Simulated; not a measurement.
`C[O][Al]([Cl])[Cl]` + NH₃ → `[NH2][Al]([Cl])[Cl]` + CH₃OH  (ligand exchange at the Al–O bond)

Isolated molecules relaxed with PBE0-D4/def2-TZVP; ΔE leaves out vibrations. CBS: MP2 limit from def2 TZ/QZ plus the TZ coupled-cluster correction, frozen cores. This one scheme is used for every species. Functionals use def2-TZVPP. B3LYP here is the variant with VWN-RPA as its local correlation; programs differ in this. One conformer a species, not always the lowest.

`C[O][Al]([Cl])[Cl]`:

Z-matrix (Å, degrees):
```
C
O 1 1.402
H 1 1.094 2 109.7
H 1 1.095 2 112.4 3 -120.7
H 1 1.094 2 109.7 3 118.7
Al 2 1.664 1 136.0 3 120.7
Cl 6 2.071 2 119.1 1 180.0
Cl 6 2.080 2 120.8 1 -0.0
```

NH₃:

```xyz
4

N     0.240   -0.148   -0.002
H    -0.361   -0.395   -0.779
H    -0.291   -0.304    0.846
H     0.413    0.847   -0.065
```

`[NH2][Al]([Cl])[Cl]`:

Cartesian coordinates in Å:
```
N -0.840 -0.120 0.586
Al 0.583 0.083 -0.406
Cl 1.281 -1.498 -1.566
Cl 1.584 1.909 -0.431
H -1.373 -0.972 0.647
H -1.234 0.599 1.170
```

CH₃OH:

Z-matrix (Å, degrees):
```
C
O 1 1.409
H 1 1.097 2 112.4
H 1 1.090 2 107.0 3 -118.5
H 1 1.097 2 112.4 3 123.0
H 2 0.959 1 108.5 3 -61.6
```

```csv
level,ΔE (kJ/mol),difference from CCSD(T)/CBS
PBE-D4,34.8,-2.5
revPBE-D4,34.7,-2.6
PBE0-D4,34.5,-2.8
r2SCAN0-D4,37.0,-0.3
BHLYP-D4,39.9,2.6
PBE-QIDH,35.8,-1.5
BLYP,37.6,0.3
r2SCAN,37.3,0.0
B3LYP,37.2,-0.1
BHLYP,38.0,0.7
CAM-B3LYP,37.5,0.2
LC-ωPBE,33.7,-3.6
HF/def2-SVP,38.3,1.0
SCS-MP2/def2-TZVPP,39.2,1.9
CCSD/def2-TZVPP,37.9,0.6
MP2/def2-QZVPP,38.6,1.3
CCSD(T)/CBS,37.3,0
```

(1) What do rigid-rotor, harmonic-oscillator terms from PBE0-D4/def2-TZVP frequencies (298.15 K, 1 bar) make of the CCSD(T)/CBS value? (Best estimate.)

Largest T1 diagnostic among the species: 0.010.

Results:

(1) Computed: ΔZPE = +1.3 kJ/mol, ΔH = +36.0 kJ/mol, ΔS = 0 J/(mol·K), ΔG = +36.1 kJ/mol.

Leaving LDA and LC-ωPBE aside and taking each functional with its dispersion term where it has one, the values, not all of them listed here, spread over 5.6 kJ/mol, from HSE06-D4 to BHLYP-D4. At CCSD(T), def2-SVP lies +3.4 kJ/mol from the extrapolated value and def2-TZVPP +0.9 kJ/mol.

CCSD(T)/CBS has its own doubt, a few kJ/mol and more with outer-core shells, so smaller differences from it don't rank the levels.

Wall-clock times of runs on species here (4 to 8 atoms): CCSD(T)/def2-SVP single point (4 runs), 0.51 to 2.5 s each on 2 to 4 threads; LC-wPBE/def2-TZVPP single point (2 runs), 0.75 to 2.3 s each on 2 to 4 threads; BHLYP-D4/def2-TZVPP single point (4 runs), 0.97 to 3.4 s each on 2 to 4 threads; r2SCAN0-D4/def2-TZVPP single point (4 runs), 0.86 to 6 s each on 2 to 4 threads; CCSD(T)/def2-TZVPP single point (4 runs), 1.6 to 82 s each on 2 to 4 threads; CCSD(T)/def2-QZVPP single point (2 runs), 10 to 87 s each on 2 threads. They ran on AMD EPYC 7R13 or Arm Neoverse V1 (where recorded). Some hosts were shared with other jobs. The program was a development build.
